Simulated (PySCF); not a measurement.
Compound: AlMe2(amdiPr), C₁₀H₂₃AlN₂.
Bonds: Al1–C2, Al1–C6, Al1–N10, Al1–N16, N10–C11, N10–C14, C11–C12, C11–C13, C14–C15, C14–N16, N16–C17, C17–C18, C17–C19. Hydrogens: H3, H4, H5 on C2; H7, H8, H9 on C6; H20 on C11; H21, H22, H23 on C12; H24, H25, H26 on C13; H27, H28, H29 on C15; H30 on C17; H31, H32, H33 on C18; H34, H35, H36 on C19.

Probes without a nucleus sit at each ring's centroid and 1 Å off its mean plane on both sides; NICS is minus the shielding there, NICSzz its component along the normal. Level: GIAO B3LYP/pcSseg-1 (pcSseg-2 on Al) (PySCF, non-relativistic, gas phase) on the PBE0-D3(BJ)/def2-SVP geometry, one conformer.

Ring bond lengths (Å): Al1–N10 1.951, N10–C14 1.331, C14–N16 1.330, N16–Al1 1.957.

**Question.** What do the NICS probes read (ppm)?

**Answer.** 
| ring | type | NICS(0) | NICS(1), two faces | NICS(1)zz, two faces | rms pucker (Å) | centre to ring atoms, mean (Å) |
| --- | --- | --- | --- | --- | --- | --- |
| Al1–N10–C14–N16 | 4-membered ring with Al and 2 N | -4.0 | -1.8 / -1.9 | 2.2 / 2.3 | 0.00 | 1.15 |

**Question.** What do they say, and how far can they be read as aromaticity?

**Answer.** 
- Al1–N10–C14–N16: mean NICS(1)zz 2.2 ppm, near zero. Al1 has four or more neighbours, so the value isn't read as a sign of a π ring current.

**Question.** What is the mean of the two in-plane components of NICS at the second NICS(1) probe listed for ring Al1–N10–C14–N16, 1 Å off the ring?

**Answer.** The isotropic value is a third of the trace: (3 × -1.9 − (2.3))/2 = -4.0 ppm.

**Question.** Give the inner angles of the rings.

**Answer.** 
- Al1–N10–C14–N16: Al1 68.1°, N10 90.7°, C14 110.7°, N16 90.5°; sum 360.0° against 360° for a flat convex ring.

**Question.** What are the shieldings of the ring atoms and their hydrogens in the same run (means over atoms taken as equivalent)?

**Answer.** 
```tsv
atoms	environment	σ isotropic (ppm)
Al1	aluminium bonded to 2 C and 2 N	388.0
N10 (×2)	nitrogen bonded to Al and 2 C	72.8
C14	carbon bonded to C and 2 N	3.2
```

**Question.** How do the values depend on the level or the medium?

**Answer.** 
| level | NICS(0), Al1–N10–C14–N16 | mean NICS(1)zz, Al1–N10–C14–N16 |
| --- | --- | --- |
| B3LYP/pcSseg-1 (pcSseg-2 on Al), gas | -4.0 | 2.2 |
| PBE/pcSseg-1 (pcSseg-2 on Al), gas | -4.1 | 2.2 |
| PBE0/pcSseg-1 (pcSseg-2 on Al), gas | -4.2 | 2.2 |

The geometry is the same throughout.

Wall time of the runs with 36 atoms in the input: B3LYP/pcSseg-1 Al:pcSseg-2 NMR shielding, 2.1 min; PBE0/pcSseg-1 Al:pcSseg-2 NMR shielding, 2.8 min; PBE/pcSseg-1 Al:pcSseg-2 NMR shielding, 2.8 min. They ran on 2 threads of Intel Xeon Platinum 8259CL. This isn't a like-for-like benchmark. The hosts were shared with other jobs.
